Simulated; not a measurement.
Gas-phase electronic energies from the program, PBE0-D4/def2-TZVP geometries. CBS: MP2 limit from def2 TZ/QZ plus the TZ coupled-cluster correction, frozen cores. This one scheme is used for every species. DFT in def2-TZVPP. B3LYP here is the variant with VWN-RPA as its local correlation; programs differ in this. Each species was taken in one conformer, which may not be the lowest.

Reaction (substitution at a C–Al bond): `C[CH2][AlH][CH]=N` + `O=CO` → `CCOC=O` + `N=[CH][AlH2]`

`C[CH2][AlH][CH]=N`:

Cartesian coordinates in Å:
```
C 0.439 0.018 1.724
C 0.597 0.916 0.489
Al 0.707 -0.108 -1.180
C -1.017 -0.845 -1.838
N -2.133 -0.597 -1.267
H 0.366 0.603 2.646
H 1.288 -0.660 1.846
H -0.460 -0.603 1.667
H 1.494 1.536 0.594
H -0.243 1.620 0.438
H 2.070 -0.395 -1.948
H -1.103 -1.500 -2.717
H -2.004 0.016 -0.456
```

`O=CO`:

Z-matrix (Å, degrees):
```
C
O 1 1.194
O 1 1.335 2 125.1
H 1 1.099 2 125.1 3 -180.0
H 3 0.969 1 107.3 2 0.0
```

`CCOC=O`:

Cartesian coordinates in Å:
```
C -0.980 0.870 -0.399
C -0.624 -0.475 0.185
O 0.563 -0.398 0.993
C 1.722 -0.496 0.351
O 1.870 -0.649 -0.827
H -1.922 0.795 -0.946
H -0.209 1.208 -1.092
H -1.101 1.615 0.390
H -0.467 -1.218 -0.600
H -1.396 -0.832 0.868
H 2.544 -0.420 1.078
```

`N=[CH][AlH2]`:

Z-matrix (Å, degrees):
```
C
Al 1 1.979
N 1 1.277 2 115.2
H 1 1.104 2 124.3 3 -179.7
H 2 1.590 1 119.4 3 178.1
H 2 1.580 1 118.7 3 -1.8
H 3 1.025 1 112.2 2 -179.7
```

| level | ΔE (kJ/mol) | difference from CCSD(T)/CBS |
| --- | --- | --- |
| PBE-D4 | 60.2 | 4.0 |
| r2SCAN-D4 | 56.8 | 0.6 |
| PBE0-D4 | 59.3 | 3.1 |
| B3LYP-D4 | 52.6 | -3.6 |
| ωB97X-V | 49.7 | -6.5 |
| ωB97M-V | 56.2 | 0.0 |
| B2PLYP | 53.0 | -3.2 |
| PBE | 59.2 | 3.0 |
| r2SCAN | 56.3 | 0.1 |
| PBE0 | 58.1 | 1.9 |
| B3LYP | 51.0 | -5.2 |
| HF/def2-TZVPP | 37.3 | -18.9 |
| MP2/def2-TZVPP | 60.1 | 3.9 |
| SCS-MP2/def2-TZVPP | 52.8 | -3.4 |
| CCSD/def2-TZVPP | 52.8 | -3.4 |
| CCSD(T)/def2-TZVPP | 53.8 | -2.4 |
| HF/def2-QZVPP | 37.0 | -19.2 |
| MP2/def2-QZVPP | 61.4 | 5.2 |
| SCS-MP2/def2-QZVPP | 54.4 | -1.8 |
| HF/CBS(def2) | 37.0 | -19.2 |
| MP2/CBS(def2) | 62.5 | 6.3 |
| CCSD/CBS(def2) | 55.1 | -1.1 |
| CCSD(T)/CBS | 56.2 | 0 |

Largest T1 diagnostic among the species: 0.016.

In def2-TZVPP, CCSD(T) changes the Hartree–Fock value by +16.5 kJ/mol (the triples alone add +1.1 kJ/mol) and MP2 changes it by +22.8 kJ/mol.

CCSD(T)/CBS has its own doubt, a few kJ/mol and more with outer-core shells, so smaller differences from it don't rank the levels.

Wall-clock times of runs on species here (5 to 13 atoms): PBE-D4/def2-TZVPP single point (4 runs), 1.1 to 1.6 s each on 2 to 4 threads; B3LYP-D4/def2-TZVPP single point (4 runs), 1.8 to 2.7 s each on 2 to 4 threads; B97M-V/def2-TZVPP single point (3 runs), 3 to 4.9 s each on 2 to 4 threads; MP2/def2-QZVPP single point (3 runs), 7.5 to 15 s each on 2 to 4 threads; CCSD(T)/def2-TZVPP single point (4 runs), 11 s to 1.7 min each on 2 to 4 threads; CCSD(T)/def2-QZVPP single point, 8 min on 2 threads. They ran on various AMD EPYC and Arm Neoverse processors. The hosts were shared, so the times are rough. The program was a development build.
